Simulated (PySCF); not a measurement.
A side-by-side comparison of computed properties.

First species: C5H9NOSi.
Geometry (GFN2-xTB, Å), atoms numbered from 1 in this order:
```
atom  x, y, z in Å
C1     2.1010    0.7175   -0.0636
C2     1.5810   -0.4819    0.1075
C3     0.2987   -0.7891    0.8387
C4    -0.7579   -1.2939   -0.1538
C5    -1.5217   -0.0985   -0.6839
O6    -2.0728   -0.0816   -1.7566
Si7   -1.4156    1.2835    0.6366
N8    -0.2920    0.3413    1.5270
H9     1.6305    1.6035    0.3286
H10    3.0192    0.8653   -0.6054
H11    2.0733   -1.3572   -0.2957
H12    0.5174   -1.5752    1.5772
H13   -0.3298   -1.8915   -0.9587
H14   -1.4949   -1.9034    0.3758
H15   -0.9556    2.5443    0.0484
H16   -2.6419    1.4573    1.4120
H17    0.2539    0.6715    2.3053
```

Second species: C5H9NOSi.
Bonds: C1–N2, N2–C3 (aromatic), C3–C4 (aromatic), C4–C5 (aromatic), C5–C6 (aromatic), C6–O7, O7–Si8, N2–C6 (aromatic). Hydrogens: H9, H10, H11 on C1; H12 on C3; H13 on C4; H14 on C5; H15, H16, H17 on Si8.

Levels: wB97X-D/def2-SVPD for HOMO energy, LUMO energy, HOMO–LUMO gap and static isotropic polarisability; TDDFT wB97X-D/def2-SVPD for lowest singlet excitation; TDA wB97X-D/def2-SVPD for lowest triplet excitation (Tamm–Dancoff). Geometries: GFN2-xTB. Each structure is a single optimised conformer of the isolated species, non-relativistic unless stated; the electronic structure was computed with PySCF and density fitting.

The conformers computed, where there is a choice (atom-mapped SMILES and torsion angles):
- `[CH3:1][n:2]1[cH:3][cH:4][cH:5][c:6]1[O:7][SiH3:8]`: C5–C6–O7–Si8 -1°

The conformers of `C=C[C@@H]1CC(=O)[SiH2]N1` aren't listed.

**Question.** Which of the two has the higher LUMO energy, and by how much?

**Answer.** The second: 1.82 eV against 0.62 eV, a difference of 1.20 eV.

**Question.** Which has the higher HOMO energy?

**Answer.** The second: -7.39 eV against -8.53 eV, a difference of 1.14 eV.

**Question.** Which of the two has the higher T1 energy, and by how much?

**Answer.** The second: 4.42 eV against 2.76 eV, a difference of 1.66 eV.

**Question.** Which of the two has the higher HOMO–LUMO gap, and by how much?

**Answer.** The second: 9.21 eV against 9.15 eV, a difference of 0.06 eV.

**Question.** Which of the two has the higher S1 energy, and by how much?

**Answer.** The second: 5.39 eV against 3.36 eV, a difference of 2.03 eV.

**Question.** Which has the higher static isotropic polarisability?

**Answer.** The second: 93.1 au against 90.3 au, a difference of 2.8 au.

On the first: The principal polarisabilities are 82.5, 93.0 and 95.3 au; their mean is the isotropic value. The vertical singlet–triplet gap S1 − T1 is 0.60 eV (TDDFT singlet less Tamm–Dancoff triplet; S1: HOMO→LUMO, weight 0.94; T1: HOMO→LUMO, weight 0.93).

On the second: No computed singlet falls in the visible range (750 to 380 nm, 1.65 to 3.26 eV); S1 lies 2.13 eV above its blue end. The principal polarisabilities are 68.3, 100.0 and 111.1 au; their mean is the isotropic value.

Of two timed runs behind this (TDDFT wB97X-D/def2-SVPD; inputs of 17 atoms), the shorter took 91 s of wall time and the longer 1.8 min, on one thread of Arm Neoverse N1. The hosts were shared, so the times are rough.
